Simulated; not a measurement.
`BC1(C)C=N1` + `C=C(S)Cl` → `BSC(=C)Cl` + `CC1C=N1` at 298.15 K and 1 bar (ligand exchange at a B–C bond).

Computed with an electronic-structure code on PBE0-D4/def2-TZVP structures; ΔE is electronic, products minus reactants. CBS: MP2 limit from def2 TZ/QZ plus the TZ coupled-cluster correction, frozen cores. Each species was taken in one conformer, which may not be the lowest.

```tsv
species	CCSD(T)/CBS energy (Eh)	H − E (kJ/mol)	S (J/(mol·K))
`BC1(C)C=N1`	-197.16328	237.2	315.7
`C=C(S)Cl`	-935.43076	126.9	302.6
`BSC(=C)Cl`	-960.84027	165.9	336.2
`CC1C=N1`	-171.78490	206.6	279.3
```

H − E and S are ideal-gas, rigid-rotor, harmonic terms from PBE0-D4/def2-TZVP, for one conformer and one mirror image of each species. 1 Eh = 2625.50 kJ/mol, R = 8.31446 J/(mol·K).

Q: By hand: ΔE, ΔH, ΔS and ΔG.

A: ΔE = (-960.84027) + (-171.78490) − (-197.16328) − (-935.43076) = -0.03113 Eh = -81.7 kJ/mol. Δ(H − E) = 165.9 + 206.6 − 237.2 − 126.9 = 8.4, so ΔH = -73.3 kJ/mol. ΔS = 336.2 + 279.3 − 315.7 − 302.6 = -2.8 J/(mol·K). ΔG = -73.3 − 298.15 × (-2.8)/1000 = -72.5 kJ/mol.

Q: By hand: the equilibrium constant, and the temperature at which ΔG would vanish if ΔH and ΔS stayed fixed.

A: log₁₀ K = −ΔG/(RT ln 10) = 12.7. ΔG = 0 at ΔH/ΔS = 26179 K, far beyond where these terms or the molecules hold.

The number of gas molecules stays the same, so ΔS is small and ΔH decides. A doubt of 5 kJ/mol in ΔE shifts log₁₀ K by 0.9 here. Other conformers and mirror images would add mixing entropy, several J/(mol·K) or more a flexible species. Modes under 60 cm⁻¹, often nearly free rotors, make the harmonic entropy too high. These are equilibria of isolated gas molecules and say nothing of rates. Largest T1 diagnostic: 0.014 (customary marks: 0.02 for closed shells, 0.045 for open ones).

Wall times of runs on species here (7 to 11 atoms): PBE0-D4/def2-TZVP relaxation (4 runs), 18 to 57 s each; PBE0-D4/def2-TZVP vibrational analysis (4 runs), 75 s to 3.2 min each. They ran on 2 to 4 threads of various Arm Neoverse and Intel Xeon processors (where recorded). Some hosts were shared, so the times are rough. The program was a development build.
